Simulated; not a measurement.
Results of a calculation; reference values are marked as such.
Species: the californium ion Cf20+. Configuration: [Xe] 4f14 5d10 (the NIST ground configuration). Code: a radial shooting solver on a logarithmic mesh with Libxc functionals. Model: scalar-relativistic Kohn-Sham, exchange-only LDA, spin-polarised, spherical densities, point nucleus.

Unscreened Slater integrals over Kohn-Sham orbitals (cm^-1). They are taken over the spin-up orbitals.

integral,value
"F0(5d,5d)",274340
"F2(5d,5d)",146110
"F4(5d,5d)",100700
"F0(5d,5p)",288100
"F2(5d,5p)",152320
"G1(5d,5p)",191360
"G3(5d,5p)",121690
"F0(5d,5s)",300430
"G2(5d,5s)",135670
"F0(5d,4f)",343990
"F2(5d,4f)",99656
"F4(5d,4f)",49705
"G1(5d,4f)",28196
"G3(5d,4f)",30176
"G5(5d,4f)",25475
"F0(5p,5p)",305040
"F2(5p,5p)",164540
"F0(5p,5s)",320670
"G1(5p,5s)",210540
"F0(5p,4f)",374500
"F2(5p,4f)",119730
"G2(5p,4f)",36095
"G4(5p,4f)",33714
"F0(5s,5s)",340340
"F0(5s,4f)",409220
"G3(5s,4f)",47434
"F0(4f,4f)",634990
"F2(4f,4f)",330580
"F4(4f,4f)",214230
"F6(4f,4f)",156240

Run time: the calculation behind this needed 0.32 s on one thread (processor not recorded).
